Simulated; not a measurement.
Basis sets compared for WCp(CF3)(CO)3 (C₉H₅F₃O₃W). Charge 0, multiplicity 1. Geometry PBE-D4/def2-SVP. The program on 4 threads of Arm Neoverse V1 on a shared host; times are rough, and most runs start from earlier orbitals.

```xyz
21

W    -0.4876    0.0340    0.0999
C     0.3964    1.6547   -1.3454
C     0.1620    0.4563   -2.1120
C     1.0484   -0.5599   -1.6232
C     1.8248    0.0090   -0.5642
C     1.4264    1.3719   -0.3884
H    -0.1006    2.6217   -1.4890
H    -0.5447    0.3484   -2.9436
H     1.1282   -1.5880   -1.9959
H     2.5826   -0.5172    0.0274
H     1.8436    2.0728    0.3444
C     0.4062   -1.2301    1.7700
F    -0.4508   -1.6784    2.7221
F     1.3887   -0.5419    2.4395
F     1.0280   -2.3460    1.2650
C    -1.5207   -1.6841    0.0378
O    -2.0985   -2.6881   -0.0741
C    -2.3696    0.6337   -0.2386
O    -3.4593    0.9903   -0.4490
C    -0.9776    1.0066    1.7846
O    -1.2258    1.6344    2.7325
```

In the def2 sets W takes a core potential; there is no spin–orbit coupling.

| level | functions | energy (Eh) | HOMO (eV) | LUMO (eV) | wall time |
| --- | --- | --- | --- | --- | --- |
| PBE-D4/def2-SVP | 267 | -936.8596 | -5.76 | -2.72 | 7.5 s |
| PBE0-D4/def2-SVP | 267 | -936.7866 | -6.83 | -1.98 | 14 s |

(1) Estimate the rows for PBE-D4/def2-TZVP, PBE0-D4/def2-TZVP (with forces).

## Answers

(1) 
```csv
level,functions,energy (Eh),HOMO (eV),LUMO (eV),wall time
PBE-D4/def2-TZVP,535,-937.8820,-5.83,-2.82,17 s
PBE0-D4/def2-TZVP (with forces),535,-937.8112,-6.80,-2.00,61 s
```
